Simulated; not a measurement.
Energy difference R1 + R2 → P1, each structure at its B3LYP-D3(BJ)/def2-TZVP stationary point, reached from a drawn start (curvature not checked).
R1: SiF4 (SMILES F[Si](F)(F)F), charge 0, multiplicity 1.
R2, H2O (SMILES O) (charge 0, multiplicity 1):
```xyz
3

O      0.00000     0.00000     0.38961
H      0.00000     0.76499    -0.19486
H      0.00000    -0.76499    -0.19486
```
P1, F4H2OSi (SMILES F[Si](F)(F)F.O) (charge 0, multiplicity 1):
```json
[
 {"atom": "F", "x (Å)": "2.6180", "y (Å)": "-0.2167", "z (Å)": "0.5641"},
 {"atom": "Si", "x (Å)": "1.0969", "y (Å)": "-0.1438", "z (Å)": "0.1574"},
 {"atom": "F", "x (Å)": "0.7728", "y (Å)": "1.3775", "z (Å)": "-0.0684"},
 {"atom": "F", "x (Å)": "0.2882", "y (Å)": "-0.7444", "z (Å)": "1.3640"},
 {"atom": "F", "x (Å)": "0.9333", "y (Å)": "-0.9890", "z (Å)": "-1.1497"},
 {"atom": "O", "x (Å)": "-1.6466", "y (Å)": "0.0405", "z (Å)": "-0.5008"},
 {"atom": "H", "x (Å)": "-1.8881", "y (Å)": "0.9678", "z (Å)": "-0.5998"},
 {"atom": "H", "x (Å)": "-2.1744", "y (Å)": "-0.2920", "z (Å)": "0.2333"}
]
```

P less R. No zero-point or thermal terms. One arrangement of each flexible species, with no search for the lowest. No counterpoise correction.

Correlated levels freeze the cores. CBS: X⁻³ extrapolation of the correlation energy, Hartree–Fock from the larger set.

Programs: an electronic-structure code (Gaussian basis) for Hartree–Fock, density functionals and correlated methods. Each number belongs to the level named beside it.

**Question.** Predict the reaction energy from HF/aug-cc-pV(D+d)Z.

**Answer.** -112 meV

**Question.** Predict the reaction energy from B97M-V/def2-TZVPPD.

**Answer.** -189 meV

**Question.** What is the computed reaction energy (MP2/CBS(aug-cc-pV(T+d)Z, aug-cc-pV(Q+d)Z) + ΔCCSD(T)/aug-cc-pV(T+d)Z)?

**Answer.** -175 meV

The program is a first-principles code.
